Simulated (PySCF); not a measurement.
## Löwdin shares of the frontier orbitals

Compound: (EtZn-mu-Br)2, C4H10Br2Zn2 (singlet state).
Structure used (PBE0-D3(BJ)/def2-SVP), in Å, numbered top down from 1:
```xyz
18
C4H10Br2Zn2 angstrom
Zn     1.6711    0.1809    1.0294
C      2.1446    0.7236    2.8548
C      0.9212    1.0129    3.7212
Br     0.9424   -2.0510    0.2305
Zn     0.0521   -0.8056   -1.7132
C     -1.2180   -1.1847   -3.1667
C     -2.4876   -0.3386   -3.1262
Br     1.2435    1.3121   -1.1203
H      2.7441   -0.0915    3.2944
H      2.8055    1.6042    2.8009
H      0.2593    0.1354    3.8066
H      1.2008    1.3014    4.7496
H      0.3097    1.8354    3.3158
H     -1.4635   -2.2593   -3.1277
H     -0.6828   -1.0263   -4.1188
H     -2.2684    0.7404   -3.1706
H     -3.0723   -0.5091   -2.2077
H     -3.1582   -0.5632   -3.9743
```

Level of theory: TDDFT CAM-B3LYP/def2-SVPD, vertical, gas phase, core orbitals frozen in the response (PySCF). Relativistic effects, spin–orbit coupling among them, are left out although an element past zinc is present.

Frontier orbitals with the atoms that hold most of them (Löwdin shares over 4%, at most four atoms; ? is withheld):

| orbital | ε (eV) | atoms |
| --- | --- | --- |
| HOMO-3 | -10.01 | Br8 48%, Br4 47% |
| HOMO-2 | -9.80 | Br8 46%, Br4 46% |
| HOMO-1 | -8.86 | ? |
| HOMO | ? | ? |
| LUMO | -0.06 | Zn5 23%, Zn1 22%, Br8 17%, Br4 16% |
| LUMO+1 | 0.40 | Zn1 29%, Zn5 19%, Br4 17%, Br8 17% |
| LUMO+2 | 0.46 | Zn5 33%, Zn1 18%, Br4 16%, Br8 15% |

(1) Which atoms hold the HOMO, and with what shares?

(2) Which atoms hold the HOMO-1, and with what shares?

(3) What is the HOMO energy, and the HOMO–LUMO gap?

Answers

(1) C2 (bonded to C, Zn and 2 H) 22%; C6 (bonded to C, Zn and 2 H) 18%; Br4 (bonded to 2 Zn) 10%; Br8 (bonded to 2 Zn) 9%. By element: carbon 40% or more, bromine 19%.

(2) C6 (bonded to C, Zn and 2 H) 23%; C2 (bonded to C, Zn and 2 H) 19%; Zn5 (bonded to 2 Br and C) 10%; Zn1 (bonded to 2 Br and C) 8%. By element: carbon 42% or more, zinc 18%.

(3) ε(HOMO) = -8.36 eV; the gap is 8.29 eV (0.3048 hartree).

**Question.** The HOMO–LUMO gap is 8.29 eV. Where does the response calculation put the lowest singlet, and from which orbitals?

**Answer.** S1 is at 5.80 eV (f = 0.168), 2.49 eV below the gap, made of HOMO→LUMO+1 (42%), HOMO→LUMO (40%). Its leading pair isn't HOMO and LUMO; the energies of that pair differ by 8.76 eV. Without the coupling terms of the response equations the lowest excitation would equal the gap.

For S1 the Löwdin share of zinc is at most 19% in HOMO and 49% in LUMO+1.

Next come S2 at 5.83 eV (f 0.201), HOMO→LUMO+1 (30%), HOMO→LUMO (26%), HOMO→LUMO+2 (18%); S3 at 5.89 eV (f 0.185), HOMO→LUMO+2 (40%), HOMO→LUMO (23%), HOMO-1→LUMO+1 (15%); S4 at 6.25 eV (f 0.042), HOMO-1→LUMO (65%), HOMO→LUMO+3 (15%); S5 at 6.66 eV (f 0.0002), HOMO→LUMO+3 (43%), HOMO→LUMO+4 (27%).

Löwdin shares depend on the basis, the more so with diffuse functions.

Run time: the TDDFT CAM-B3LYP/def2-SVPD run behind this (18 atoms in its input) took 3.2 min of wall time on 2 threads of AMD EPYC 7R43, with a peak memory of 2.5 GiB. The host was shared with other jobs, which can slow a run.
